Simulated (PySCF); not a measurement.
Compound: C5H7F2NOSi.
Numbering: `[N:1]#[C:2][C@:3]1([CH:4]([F:5])[F:6])[CH2:7][O:8][SiH2:9][CH2:10]1` (hydrogens: H11 on C4; H12, H13 on C7; H14, H15 on Si9; H16, H17 on C10)

Level: B3LYP/def2-SVPD in PySCF, non-relativistic, on one gas-phase PBE0-D3(BJ)/def2-SVP geometry that isn't relaxed in the solvent. The solvent is an IEF-PCM continuum (van der Waals radii × 1.2), and excitations are vertical TDDFT with non-equilibrium linear response and a frozen core. Specific hydrogen bonds and non-electrostatic terms are outside this model.

Gas-phase singlets (H = HOMO, L = LUMO):

```tsv
state	E (eV)	λ (nm)	f	leading configuration
S1	6.730	184	0.001	H→L 94%
S2	7.045	176	0.006	H→L+1 88%
S3	7.419	167	0.008	H→L+2 62%
S4	7.540	164	0.001	H→L+2 29%
S5	7.592	163	0.018	H→L+3 39%
```

Q: What are the lowest 5 singlets in acetonitrile (ε = 35.69)?

A: 
```tsv
state	E (eV)	λ (nm)	f	leading configuration	change by rank (eV)
S1	6.778	183	0.003	H→L+1 48%	+0.048
S2	6.909	179	0.003	H→L 49%	-0.136
S3	7.404	167	0.008	H→L+2 40%	-0.015
S4	7.431	167	0.005	H→L+2 44%	-0.109
S5	7.524	165	0.019	H→L+3 86%	-0.068
```

Q: How do the frontier levels move from gas to acetonitrile?

A: 
```
orbital  gas (eV)  solvent (eV)  change (eV)
 LUMO+2      0.01          0.28        +0.27
 LUMO+1     -0.33         -0.18        +0.15
   LUMO     -0.49         -0.30        +0.19
   HOMO     -8.32         -8.09        +0.23
 HOMO-1     -9.14         -8.85        +0.29
 HOMO-2     -9.25         -9.04        +0.21
 HOMO-3     -9.74         -9.73        +0.01
```

The HOMO–LUMO gap goes from 7.83 to 7.79 eV. Rows go by rank; for HOMO-3, HOMO-2, HOMO-1, LUMO, LUMO+1 and LUMO+2 the atom shares or the degeneracy differ between the runs, so the row needn't follow one orbital.

Cost: of two timed runs behind this (TDDFT B3LYP/def2-SVPD; inputs of 17 atoms), the shorter took 2 min of wall time and the longer 10 min, on one thread of Arm Neoverse N1 or Arm Neoverse V1. The hosts were shared, so the times are rough.
